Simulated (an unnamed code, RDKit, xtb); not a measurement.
System: C4H7NSi, net charge 0, singlet state. SMILES: c1cc([nH]c1)[SiH3]

Atoms: Si1, C2, C3, C4, C5, N6, H7, H8, H9, H10, H11, H12, H13. Bonds: Si1-C2, Si1-H7, Si1-H8, Si1-H9, C2-C3, C2-N6, C3-C4, C3-H10, C4-C5, C4-H11, C5-N6, C5-H12, N6-H13.

Optimised bond lengths (Å) and angles (degrees) at several levels: UFF with RDKit; GFN2-xTB with xtb; SVWN5/def2-TZVP with the unnamed code; PBE/def2-TZVP with the unnamed code; r2SCAN/def2-TZVP with the unnamed code.

| coordinate | UFF | GFN2-xTB | SVWN5/def2-TZVP | PBE/def2-TZVP | r2SCAN/def2-TZVP |
|---|---|---|---|---|---|
| Si1-C2 | 1.842 | 1.864 | … | 1.856 | 1.846 |
| Si1-H7 | 1.470 | 1.469 | 1.499 | 1.499 | 1.489 |
| Si1-H9 | 1.471 | 1.460 | 1.493 | 1.493 | 1.482 |
| C2-C3 | 1.380 | 1.380 | … | 1.396 | 1.389 |
| C2-N6 | 1.345 | 1.368 | … | 1.386 | 1.381 |
| C3-C4 | 1.381 | 1.403 | … | 1.418 | 1.414 |
| C3-H10 | 1.082 | 1.072 | … | 1.087 | 1.080 |
| C4-C5 | 1.381 | 1.371 | … | 1.384 | 1.377 |
| C2-Si1-H7 | 109.3 | 109.6 | … | 111.9 | 111.8 |
| C2-Si1-H9 | 109.6 | 109.0 | … | 107.7 | 107.6 |
| H7-Si1-H8 | 109.5 | 107.8 | … | 106.7 | 106.7 |
| H7-Si1-H9 | 109.5 | 110.4 | 109.4 | 109.3 | 109.4 |
| Si1-C2-C3 | 125.5 | 130.8 | … | 128.8 | 128.8 |

**Question.** What belongs in the gaps?

**Answer.** 
- Si1-C2, SVWN5/def2-TZVP: 1.835
- C2-C3, SVWN5/def2-TZVP: 1.385
- C2-N6, SVWN5/def2-TZVP: 1.370
- C3-C4, SVWN5/def2-TZVP: 1.406
- C3-H10, SVWN5/def2-TZVP: 1.090
- C4-C5, SVWN5/def2-TZVP: 1.375
- C2-Si1-H7, SVWN5/def2-TZVP: 112.1
- C2-Si1-H9, SVWN5/def2-TZVP: 107.2
- H7-Si1-H8, SVWN5/def2-TZVP: 106.8
- Si1-C2-C3, SVWN5/def2-TZVP: 128.0
